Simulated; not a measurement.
Reactions of C2H7ClInNO (`C[N](C)[In]([OH])[Cl]`).

Calculated with an electronic-structure code (gas phase, PBE0-D4/def2-TZVP geometries, no zero-point term in ΔE). CCSD(T)/CBS adds triple-zeta CCSD(T) − MP2 to the extrapolated MP2 energy (def2 sets, frozen cores). This one scheme is used for every species. Functionals use def2-TZVPP. B3LYP here is the variant with VWN-RPA as its local correlation; programs differ in this. Elements past krypton have def2 core potentials. For Br, In outer-core shells are correlated without core-valence functions, which leaves a few kJ/mol of doubt a bond. Scalar relativity is left out up to krypton. One conformer a species, not always the lowest.

| reaction | ωB97X-V (kJ/mol) | MP2/CBS(def2) (kJ/mol) | B3LYP-D4 (kJ/mol) |
| --- | --- | --- | --- |
| `C[N](C)[In]([OH])[Cl]` + HCl → `[OH][In]([Cl])[Cl]` + `CNC` | -104 | -90 | -103 |
| `C[N](C)[In]([OH])[Cl]` + HBr → `[OH][In]([Cl])[Br]` + `CNC` | -122 | -113 | -122 |
| `C[N](C)[In]([OH])[Cl]` + H₂ → `[OH][InH][Cl]` + `CNC` | -29 | -2 | -26 |
| `C[N](C)[In]([OH])[Cl]` + NH₃ → `C[N](C)[In]([NH2])[OH]` + HCl | 121 | 118 | 122 |
| `C[N](C)[In]([OH])[Cl]` → `[OH][InH][Cl]` + `C=NC` | 110 | 132 | 96 |

(1) Give the CCSD(T)/CBS values in the same order. (Best estimate.)

Largest T1 diagnostic: 0.015, for `[OH][InH][Cl]`.

Results:

(1) Computed: -93, -115, -14, 117, 115 kJ/mol.

Wall times of runs on species here: PBE0-D4/def2-TZVP vibrational analysis (10 runs), 0.15 s to 2.5 min each. They ran on 2 to 4 threads of AMD EPYC 7R13 (where recorded), plus one NVIDIA H100 GPU for one of the runs. Some shared hosts and GPUs; development build.
